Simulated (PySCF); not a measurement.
# ²⁹Si chemical shifts

- GFN2-xTB geometry
- shielding tensors at PBE0/pcSseg-1 (GIAO)
- program: PySCF
- rapidly exchanging positions averaged, one conformer, non-relativistic Hamiltonian, no solvent model

Shieldings were converted by a linear fit to measured shifts: ²⁹Si (scatter 8.9 ppm rms, 25.8 ppm with the 6 outliers that the fit left out vs TMS, solution or neat liquid). Occasional misses reach two or three times the rms, and more in compound classes unlike the fitted ones.

(1) Give the ²⁹Si shifts of `C#C[Si@@H]1[SiH2][C@H](CC)[C@H]1F`, `C#C[Si](F)(C#C)C#CC`, `O=C[SiH2][Si@]1([SiH3])[SiH2]CS1`, `C=C(F)C[Si@](C)([SiH3])C=O`, `CC#C[C@@]1([SiH3])C[C@H]1F`, `C#C[C@@H]1C[SiH2][C@@H](F)C1`, `CC[Si@@H]1C=CC=C1F`.

(2) Match the shifts 0.2, -13.8, -31.9, -61.2 ppm to `CC#C[Si@H]1C[C@@H](F)C1`, `C#C[C@@]1(F)CC[SiH2]C1`, `N[Si]1(N)CC[C@@H]1CO`, `CC(C)(CS)[Si@H](F)CF`.

## Answers

(1) 
| compound | environment | δ (ppm) |
| --- | --- | --- |
| [CH:1]#[C:2][Si@@H:3]1[SiH2:4][C@H:5]([CH2:6][CH3:7])[C@H:8]1[F:9] | Si3: silicon bonded to 2 C, Si, H, in a 4-membered ring | -50.2 |
| [CH:1]#[C:2][Si@@H:3]1[SiH2:4][C@H:5]([CH2:6][CH3:7])[C@H:8]1[F:9] | Si4: silicon bonded to C, Si, 2 H, in a 4-membered ring | -61.5 |
| C#C[Si](F)(C#C)C#CC | silicon bonded to 3 C, F | -66.8 |
| [O:1]=[CH:2][SiH2:3][Si@:4]1([SiH3:5])[SiH2:6][CH2:7][S:8]1 | Si4: silicon bonded to S, 3 Si, in a 4-membered ring | -19.8 |
| [O:1]=[CH:2][SiH2:3][Si@:4]1([SiH3:5])[SiH2:6][CH2:7][S:8]1 | Si6: silicon bonded to C, Si, 2 H, in a 4-membered ring | -28.7 |
| [O:1]=[CH:2][SiH2:3][Si@:4]1([SiH3:5])[SiH2:6][CH2:7][S:8]1 | Si3: silicon bonded to C, Si, 2 H | -56.3 |
| [O:1]=[CH:2][SiH2:3][Si@:4]1([SiH3:5])[SiH2:6][CH2:7][S:8]1 | Si5: silicon bonded to Si, 3 H | -85.8 |
| [CH2:1]=[C:2]([F:3])[CH2:4][Si@:5]([CH3:6])([SiH3:7])[CH:8]=[O:9] | Si5: silicon bonded to 3 C, Si | -28.3 |
| [CH2:1]=[C:2]([F:3])[CH2:4][Si@:5]([CH3:6])([SiH3:7])[CH:8]=[O:9] | Si7: silicon bonded to Si, 3 H | -104.6 |
| CC#C[C@@]1([SiH3])C[C@H]1F | silicon bonded to C, 3 H | -55.1 |
| C#C[C@@H]1C[SiH2][C@@H](F)C1 | silicon bonded to 2 C, 2 H, in a 5-membered ring | -28.5 |
| CC[Si@@H]1C=CC=C1F | silicon bonded to 3 C, H, in a 5-membered ring | -34.2 |

(2) 0.2: CC(C)(CS)[Si@H](F)CF (silicon bonded to 2 C, F, H); -13.8: N[Si]1(N)CC[C@@H]1CO (silicon bonded to 2 C, 2 N, in a 4-membered ring); -31.9: C#C[C@@]1(F)CC[SiH2]C1 (silicon bonded to 2 C, 2 H, in a 5-membered ring); -61.2: CC#C[Si@H]1C[C@@H](F)C1 (silicon bonded to 3 C, H, in a 4-membered ring).

Cost: 11 timed runs behind this (PBE0/pcSseg-1 NMR shielding; inputs of 14 to 21 atoms) needed 35 s to 2.2 min of wall time each (median 81 s), on one thread of various Arm Neoverse and Intel Xeon processors. The hosts were shared with other jobs.
